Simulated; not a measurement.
Isolated molecules relaxed with PBE0-D4/def2-TZVP; ΔE leaves out vibrations. CCSD(T)/CBS is the MP2 limit (def2-TZVPP, def2-QZVPP) plus CCSD(T) − MP2 in def2-TZVPP, frozen cores. DFT in def2-TZVPP. B3LYP here is the variant with VWN-RPA as its local correlation; programs differ in this. One conformer a species, not always the lowest.

Reaction (ligand exchange at the Si–C bond): `[SiH3]SC[SiH2]Cl` + `BNCC` → `BN(CC)[SiH2]Cl` + `CS[SiH3]`

`[SiH3]SC[SiH2]Cl`:

```xyz
12

Si    0.543   -1.280    1.671
S    -1.259   -0.412    0.921
C    -0.658    1.027   -0.025
Si   -0.256    0.628   -1.806
Cl    1.437   -0.536   -1.882
H     1.491   -0.184    2.001
H     1.197   -2.234    0.743
H     0.129   -2.006    2.898
H     0.190    1.491    0.483
H    -1.476    1.754   -0.007
H     0.030    1.873   -2.564
H    -1.367   -0.122   -2.433
```

`BNCC`:

Cartesian coordinates in Å:
```
B 1.191 -0.963 -1.300
N 0.076 -0.250 -0.897
C -0.558 -0.281 0.404
C -0.512 1.061 1.109
H 1.602 -0.813 -2.414
H 1.713 -1.711 -0.522
H -0.363 0.387 -1.545
H -0.044 -1.040 0.997
H -1.600 -0.608 0.301
H -1.017 1.833 0.522
H -1.008 1.006 2.081
H 0.521 1.379 1.266
```

`BN(CC)[SiH2]Cl`:

Cartesian coordinates in Å:
```
B -0.054 -1.818 -0.503
N 0.070 -0.425 -0.442
C 0.820 0.225 0.640
C -0.063 0.584 1.819
Si -0.631 0.592 -1.659
Cl 0.850 1.437 -2.813
H 0.470 -2.489 0.341
H -0.679 -2.312 -1.396
H 1.314 1.121 0.250
H 1.613 -0.455 0.958
H -0.520 -0.314 2.240
H -0.864 1.265 1.521
H 0.522 1.072 2.601
H -1.340 1.730 -1.029
H -1.508 -0.212 -2.528
```

`CS[SiH3]`:

Cartesian coordinates in Å:
```
C 0.491 -1.408 -0.314
S 0.591 -0.320 1.136
Si -0.451 1.365 0.368
H -0.546 -1.635 -0.564
H 1.001 -2.333 -0.049
H 0.992 -0.963 -1.174
H -0.466 2.378 1.451
H -1.842 1.004 -0.017
H 0.230 1.912 -0.837
```

```json
{"level": "PBE-D4", "ΔE (kJ/mol)": "-40.7"}
{"level": "B3LYP-D4", "ΔE (kJ/mol)": "-48.4"}
{"level": "B2PLYP", "ΔE (kJ/mol)": "-51.9"}
{"level": "HF/CBS(def2)", "ΔE (kJ/mol)": "-61.1"}
```

(1) What does CCSD(T)/CBS give? (An estimate is asked.)

Largest T1 diagnostic among the species: 0.012.

Results:

(1) The calculation gave: -51.3 kJ/mol. The listed levels differ from it by 10.6, 2.9, -0.6, -9.8 kJ/mol.

In def2-TZVPP, CCSD(T) changes the Hartree–Fock value by +6.6 kJ/mol (the triples alone add +0.8 kJ/mol) and MP2 changes it by +4.7 kJ/mol. From PBE to PBE0 (25 % exact exchange), in def2-TZVPP and without D4, ΔE moves by −3.8 kJ/mol.

CCSD(T)/CBS has its own doubt, a few kJ/mol and more with outer-core shells, so smaller differences from it don't rank the levels.

Wall times of runs on species here (9 to 15 atoms): PBE0-D4/def2-TZVPP single point (4 runs), 1.2 to 6 s each on 2 to 4 threads, plus one NVIDIA H100 GPU for one of the runs; B3LYP-D4/def2-TZVPP single point (4 runs), 1.9 to 8 s each on 2 to 4 threads, plus one NVIDIA H100 GPU for one of the runs; PBE0-D4/def2-TZVP relaxation (4 runs), 6.5 to 73 s each on 2 to 4 threads, plus one NVIDIA H100 GPU for one of the runs; PBE0-D4/def2-TZVP vibrational analysis (2 runs), 39 s to 2.9 min each on 2 to 4 threads. They ran on various AMD EPYC, Arm Neoverse and Intel Xeon processors (where recorded). Some hosts and some GPUs were shared, and the program was a development build.
